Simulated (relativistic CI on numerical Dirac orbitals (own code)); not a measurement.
**Radial parameters of Ts LXXIX**

Computed by Dirac-Coulomb-Breit CI, separate exchange-only KLI orbitals for each configuration, QED by a radiative potential, unscaled Slater integrals (own radial code, finite nucleus).

Slater integrals F^k, G^k are unscaled and averaged over j, outside the closed core [Ar] 3d10; ζ comes from projecting the Hamiltonian with its Breit term on Σ l·s of the shell.

- 4s²4p⁶4d³: F^2(4d,4d) = 449080, F^4(4d,4d) = 305720, ζ(4d) = 642570 cm⁻¹; <r>(4d) = 0.2195, <r^2>(4d) = 0.05534 (bohr units).
- 4s²4p⁶4d²4f: F^2(4d,4d) = 448890, F^4(4d,4d) = 305590, ζ(4d) = 642120, F^2(4d,4f) = 456170, F^4(4d,4f) = 294350, G^1(4d,4f) = 424420, G^3(4d,4f) = 304700, G^5(4d,4f) = 227630, ζ(4f) = 147780 cm⁻¹; <r>(4d) = 0.2196, <r^2>(4d) = 0.0554, <r>(4f) = 0.1996, <r^2>(4f) = 0.0448 (bohr units).
- 4s²4p⁵4d⁴: ζ(4p) = 6.4321e+06, F^2(4d,4d) = 449080, F^4(4d,4d) = 305720, F^2(4p,4d) = 447560, G^1(4p,4d) = 541040, G^3(4p,4d) = 346640, ζ(4d) = 641950 cm⁻¹; <r>(4p) = 0.2156, <r^2>(4p) = 0.0533, <r>(4d) = 0.2195, <r^2>(4d) = 0.05534 (bohr units).

Q: Give the Racah parameters of the d shell in 4s²4p⁶4d³.

A: B = F²/49 − 5F⁴/441 = 5699 cm⁻¹ and C = 35F⁴/441 = 24264 cm⁻¹.

Averages of the first 10 configurations, taken without configuration mixing, which lowers the lowest level and can move excited configurations by several eV; other configurations of the list can lie among them:

```csv
Configuration,Parity,States,Average energy above the lowest level (eV)
4s²4p⁶4d³,even,120,362.4
4s²4p⁶4d²4f,odd,630,868.6
4s²4p⁵4d⁴,odd,1260,1229.4
4s4p⁶4d⁴,even,420,2280.2
4s4p⁶4d³4f,odd,3360,2781.8
4s²4p⁶4d4f5s,odd,280,2444.3
4s²4p⁶4d²5s,even,90,1939.3
4s²4p⁶4d²5p,odd,270,2413.9
4s²4p⁵4d³5s,odd,1440,2803.7
4s²4p⁶4d²5d,even,450,2821.2
```

The run behind this took 2.1 s on one thread of Intel Xeon Platinum 8375C (Ice Lake). The host was shared, so the time is rough.
